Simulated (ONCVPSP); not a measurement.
**Li (Z = 3): ONCV pseudisation with PBE, scalar-relativistic reference atom.**

Input for ONCVPSP 4.0.1:

```
# ATOM AND REFERENCE CONFIGURATION
# atsym  z   nc   nv     iexc    psfile
  Li 3.00    1    1        4      upf
#
#   n    l    f
    1    0    2.00
    2    0    1.00
#
# PSEUDOPOTENTIAL AND OPTIMIZATION
# lmax
    2
#
#   l,   rc,      ep,       ncon, nbas, qcut
    0    3.25    0.00    4    9    2.00
    1    3.10    0.16    4    9    2.80
    2    2.45    0.05    3    6    4.50
#
# LOCAL POTENTIAL
# lloc, lpopt,  rc(5),   dvloc0
    2    5    2.45    0.00
#
# VANDERBILT-KLEINMAN-BYLANDER PROJECTORs
# l, nproj, debl
    0    2    1.00
    1    3    0.30
    2    0    0.70
#
# MODEL CORE CHARGE
# icmod, fcfact, rcfact
    3    2.75    1.45
#
# LOG DERIVATIVE ANALYSIS
# epsh1, epsh2, depsh
   -2.00    5.00    0.02
#
# OUTPUT GRID
# rlmax, drl
    6.00    0.01
#
# TEST CONFIGURATIONS
# ncnf
    2
# nvcnf
#   n    l    f
    1
    2    0    0.50
#
    2
    2    0    0.00
    2    1    1.00
#
```

Command:

```bash
oncvpsp.x < Li.dat > Li.out
```

Resulting log (shortened: citation, most of the input echo, consistency checks and plot data are left out):

```
ONCVPSP  (Optimized Norm-Conservinng Vanderbilt PSeudopotential)
scalar-relativistic version 4.0.1

#   n    l    f        energy (Ha)
    1    0    2.00    -1.9056244E+00
    2    0    1.00    -1.0562447E-01

Reference configufation results
  iterations    24
  all-electron total energy (Ha)   -7.45219754D+00

Begin loop to  construct optimized pseudo wave functions
and semi-local pseudopoentials for all angular momenta

   Wellstate for l =  0  n =  4
     eigenvalue =   0.8944
     asymptotic potential =   1.3944
     half-point radius =  6.3827

Calculating optimized projector #   1

 for l=   0

    Fraction of norm inside rc  0.397750
    Optimizing pswf for qcut=   2.01 a_B^-1,  ecut=   2.01 Ha
    Residual kinetic energy error=  1.81D-04 Ha

    Energy error per electron        Cutoff
         Ha          eV             Ha
         0.01000     0.27211        0.27
         0.00100     0.02721        1.31
         0.00010     0.00272        2.97
         0.00001     0.00027       19.15

Calculating optimized projector #   2

 for l=   0

    Fraction of norm inside rc  0.223706
    Optimizing pswf for qcut=   2.01 a_B^-1,  ecut=   2.01 Ha
    Residual kinetic energy error=  2.23D-02 Ha

    Energy error per electron        Cutoff
         Ha          eV             Ha
         0.01000     0.27211        2.38
         0.00100     0.02721        7.16
         0.00010     0.00272       26.03
         0.00001     0.00027       30.25

WARNING wellstate: moderately localized bound state found for n= 2 l=  1
WARNING scattering state with energy  0.05000000
WARNING will be used for the first projector

   Wellstate for l =  1  n =  3
     eigenvalue =   0.0500
     asymptotic potential =   0.5500
     half-point radius = 23.8917

   Wellstate for l =  1  n =  3
     eigenvalue =   0.3500
     asymptotic potential =   0.8500
     half-point radius =  6.5764

   Wellstate for l =  1  n =  4
     eigenvalue =   0.6500
     asymptotic potential =   1.1500
     half-point radius =  7.7272

Calculating optimized projector #   1

 for l=   1

    Fraction of norm inside rc  0.126788
    Optimizing pswf for qcut=   2.80 a_B^-1,  ecut=   3.93 Ha
    Residual kinetic energy error=  3.02D-05 Ha

    Energy error per electron        Cutoff
         Ha          eV             Ha
         0.01000     0.27211        0.83
         0.00100     0.02721        2.09
         0.00010     0.00272        3.37
         0.00001     0.00027        7.81

Calculating optimized projector #   2

 for l=   1

    Fraction of norm inside rc  0.361621
    Optimizing pswf for qcut=   2.80 a_B^-1,  ecut=   3.93 Ha
    Residual kinetic energy error=  5.70D-04 Ha

    Energy error per electron        Cutoff
         Ha          eV             Ha
         0.01000     0.27211        2.28
         0.00100     0.02721        3.62
         0.00010     0.00272        5.99
         0.00001     0.00027       13.88

Calculating optimized projector #   3

 for l=   1

    Fraction of norm inside rc  0.206343
    Optimizing pswf for qcut=   2.80 a_B^-1,  ecut=   3.93 Ha
    Residual kinetic energy error=  1.50D-03 Ha

    Energy error per electron        Cutoff
         Ha          eV             Ha
         0.01000     0.27211        2.74
         0.00100     0.02721        4.09
         0.00010     0.00272        6.59
         0.00001     0.00027       20.43

   Wellstate for l =  2  n =  3
     eigenvalue =   0.0500
     asymptotic potential =   0.5500
     half-point radius = 22.2161

Calculating optimized projector #   1

 for l=   2

    Fraction of norm inside rc  0.003545
    Optimizing pswf for qcut=   4.50 a_B^-1,  ecut=  10.10 Ha
    Residual kinetic energy error=  6.37D-09 Ha

    Energy error per electron        Cutoff
         Ha          eV             Ha
         0.01000     0.27211        0.25
         0.00100     0.02721        0.55
         0.00010     0.00272        1.09
         0.00001     0.00027        2.61

Construct Vanderbilt / Kleinmman-Bylander projectors

B matrix Hermiticity error, ll=   0
   1   2   -9.2138E-06

  Orthonormal projector coefficients  1.5555E+00  3.7925E-01

B matrix Hermiticity error, ll=   1
   1   2   -1.8869E-06
   1   3    2.9130E-06
   2   3    3.9613E-06

  Orthonormal projector coefficients  9.0633E+00 -4.8018E-01 -3.0220E-01

Model core correction analysis
  based on d2Exc/dn_idn_j

d2excae - all-electron derivatives

   -5.026975D-02

d2excps - pseudofunction derivatives with no core correction

   -5.373020D-02

rms 2nd derivative error    3.460445E-03

rmatch, rhocmatch    1.6087    0.0416

Teter function model core charge with specified parameters

d2excps - pseudofunction derivatives with core correction

   -5.205378D-02

rms 2nd derivative error    1.784024E-03

Pseudoatom total energy   -0.192901

Diagnostic tests using Vanderbilt-Kleinman-Bylander pseudopotentials
  1 or more projectors used as specified by nproj input data

   l    rcore       rmatch      e in        delta e   norm test  slope test

   0   3.2585792   3.3575167  -0.1056245  -0.0000001   1.0000027   1.0000100
   0   3.2585792   3.3575167   0.8943755   0.0000039   1.0000312   1.0000312

   1   3.1063074   3.2006216   0.0500000   0.0000001   1.0000117   1.0000117
   1   3.1063074   3.2006216   0.3500000   0.0000000   1.0000206   1.0000206
   1   3.1063074   3.2006216   0.6500000   0.0000009   1.0000284   1.0000284

   2   2.4599325   2.5346213   0.0500000  -0.0000029   0.9999993   0.9999993

 Testing for bound ghosts
   n   l    E NL Schr. Eq   E Basis Diag.   E Cutoff

   1   0       -0.105625       -0.103606     32.69

   2   1       -0.040052       -0.030314     51.71

 Testing for highly-localized positive-energy ghosts
       l    <radius>/rc     E Basis Diag.   E Cutoff

       1        0.795626       29.866628     51.71  WARNING - GHOST(+)

Test configuration 0

   n   l     f        eae           eps        diff
   1   0  2.0000   -1.90562444
   2   0  1.0000   -0.10562447   -0.10562458   -1.16D-07

    Total energies and differences
      AE_ref= -7.45219754D+00  AE_tst= -7.45219754D+00  dif=  0.00D+00
      PS_ref= -1.92900885D-01  PS_tst= -1.92900885D-01  dif=  8.60D-16
      PSP excitation error= -8.60D-16

Test configuration 1

   n   l     f        eae           eps        diff
   1   0  2.0000   -2.04910014
   2   0  0.5000   -0.19634943   -0.19554539    8.04D-04

    Total energies and differences
      AE_ref= -7.45219754D+00  AE_tst= -7.37691231D+00  dif=  7.53D-02
      PS_ref= -1.92900885D-01  PS_tst= -1.17722166D-01  dif=  7.52D-02
      PSP excitation error=  1.07D-04

Test configuration 2

psatom: WARNING lschvkbb convergence error n,l,iter=   2   1   4
ea(ii),et,emin,emax -1.845834E-01 -1.851360E-01 -1.864731E-01 -1.851360E-01
run_config: WARNING for fully non-local PS atom, stg. 2
 WARNING no output for configuration 3
```

The run took about 2.9 s on one core of a shared server CPU.
